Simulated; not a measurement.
Question: Lr92+, configuration [Ne] 3s1. Calculated with a radial shooting solver on a logarithmic mesh with Libxc functionals: non-relativistic Kohn-Sham, PBE, spin-polarised, spherical densities, point nucleus; open shells are filled with parallel spins first (spin-orbit coupling, left out, can overturn this in heavy ions); relativity is left out, which matters for an element this heavy. Some entries of the table are withheld. Estimate them.

orbital  occ.  eigenvalue (eV)  r(max) (bohr)
1s up       1              (1)       0.009742
1s down     1              (2)       0.009742
2s up       1        -31678.83        0.05216
2s down     1        -31671.67        0.05217
2p up       3        -31168.23        0.04027
2p down     3        -31162.27        0.04027
3s up       1              (3)         0.1336
3s down     0              (4)         0.1335

Answer: 
(1) 1s up eigenvalue (eV): -136715.1
(2) 1s down eigenvalue (eV): -136709.8
(3) 3s up eigenvalue (eV): -13624.82
(4) 3s down eigenvalue (eV): -13590.42

Timing: the calculation behind this took 0.06 s of wall time on one thread (processor not recorded).
